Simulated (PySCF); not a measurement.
# Which functional comes closest?

Molecule: `CC(=O)c1ccoc1`, C$_{6}$H$_{6}$O$_{2}$.

Atom-mapped SMILES (the numbers label the heavy atoms): `[CH3:1][C:2](=[O:3])[c:4]1[cH:5][cH:6][o:7][cH:8]1`. Each H is labelled by its parent atom.

Geometry PBE0-D3(BJ)/def2-SVP throughout; GIAO in PySCF 2.14.0 with density-fitted response routines, gas phase, one conformer, non-relativistic; equivalent atoms averaged; basis pcSseg-1.

Reference values (estimated from measurements, as parent shift plus tabulated substituent increments; solution, not stated per compound (mostly CDCl3 or CCl4); Pretsch, Buehlmann, Badertscher, Structure Determination of Organic Compounds, 4th ed. (2009)): δ(H(C8)) = 7.84 ppm, δ(H(C5)) = 6.66 ppm, δ(H(C6)) = 7.26 ppm. Computed shifts are taken against TMS, calculated as an isolated molecule at each level.

How do the functionals PBE, BP86, KT2, B3LYP, PBE0, mPW1PW91, WP04, CAM-B3LYP, LC-wPBE perform against the reference? Times are CPU seconds on shared hosts with different chips, so compare them loosely; the GGAs took longer than the global hybrids here, which isn't the general rule, and the cause wasn't traced.

## Answers


```tsv
functional	kind	H(C8)	H(C5)	H(C6)	mean abs. error H	core-s
PBE	GGA	7.91	6.54	7.21	0.08	28
BP86	GGA	7.92	6.54	7.21	0.08	29
KT2	GGA	7.97	6.43	7.24	0.13	24
B3LYP	global hybrid	8.03	6.58	7.24	0.10	18
PBE0	global hybrid	8.11	6.68	7.32	0.12	20
mPW1PW91	global hybrid	8.10	6.66	7.31	0.10	17
WP04	global hybrid	7.91	6.43	7.12	0.15	15
CAM-B3LYP	range-separated hybrid	8.11	6.67	7.29	0.10	23
LC-wPBE	range-separated hybrid	8.15	6.79	7.35	0.18	34
```

For 1H the closest is PBE (0.08 ppm, with BP86, B3LYP, mPW1PW91, CAM-B3LYP practically level) and the furthest LC-wPBE (0.18 ppm). One molecule is a small sample, and vibrational and solvent effects are absent from the calculation.
